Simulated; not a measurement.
Values are calculated unless marked as measured or tabulated.
Eu3+, 60 electrons, occupied as [Kr] 4d10 4f6 5s2 5p5 6p1 (not the ground configuration). Code: a radial shooting solver on a logarithmic mesh with Libxc functionals. Model: non-relativistic Kohn-Sham, PBE, spin-polarised, spherical densities, point nucleus; open shells are filled with parallel spins first (spin-orbit coupling, left out, can overturn this in heavy ions); relativity is left out, which matters for an element this heavy.

Unscreened Slater integrals over Kohn-Sham orbitals (cm^-1). They are taken over the spin-up orbitals. Empty in this configuration: 5d.

integral,value
"F0(6p,6p)",54851
"F2(6p,6p)",30402
"F0(6p,4f)",72035
"F2(6p,4f)",10856
"G2(6p,4f)",2886.8
"G4(6p,4f)",2668.4
"F0(6p,5p)",67897
"F2(6p,5p)",19400
"G0(6p,5p)",3770.5
"G2(6p,5p)",5255.9
"F0(6p,5s)",68707
"G1(6p,5s)",5761.1
"F0(6p,5d)",65163
"F2(6p,5d)",24391
"G1(6p,5d)",10298
"G3(6p,5d)",9045.7
"F0(4f,4f)",246730
"F2(4f,4f)",117790
"F4(4f,4f)",73988
"F6(4f,4f)",53251
"F0(4f,5p)",153700
"F2(4f,5p)",52482
"G2(4f,5p)",25353
"G4(4f,5p)",20135
"F0(4f,5s)",165620
"G3(4f,5s)",27439
"F0(4f,5d)",123100
"F2(4f,5d)",33340
"F4(4f,5d)",16676
"G1(4f,5d)",14858
"G3(4f,5d)",12638
"G5(4f,5d)",9789.9
"F0(5p,5p)",127720
"F2(5p,5p)",69422
"F0(5p,5s)",133510
"G1(5p,5s)",92142
"F0(5p,5d)",109320
"F2(5p,5d)",55475
"G1(5p,5d)",67100
"G3(5p,5d)",41836
"F0(5s,5s)",140380
"F0(5s,5d)",112570
"G2(5s,5d)",47336
"F0(5d,5d)",97694
"F2(5d,5d)",51860
"F4(5d,5d)",34717

Derived for the open shells (J is the average intra-shell exchange parameter used in DFT+U). 4f: F4/F2 = 0.628, F6/F2 = 0.452, J = (286 F2 + 195 F4 + 250 F6)/6435 = 9546 cm^-1. 5p: J = F2/5 = 13880 cm^-1. 6p: J = F2/5 = 6080 cm^-1.

Timing: the run behind this needed 0.33 s (wall time) on one thread (processor not recorded).
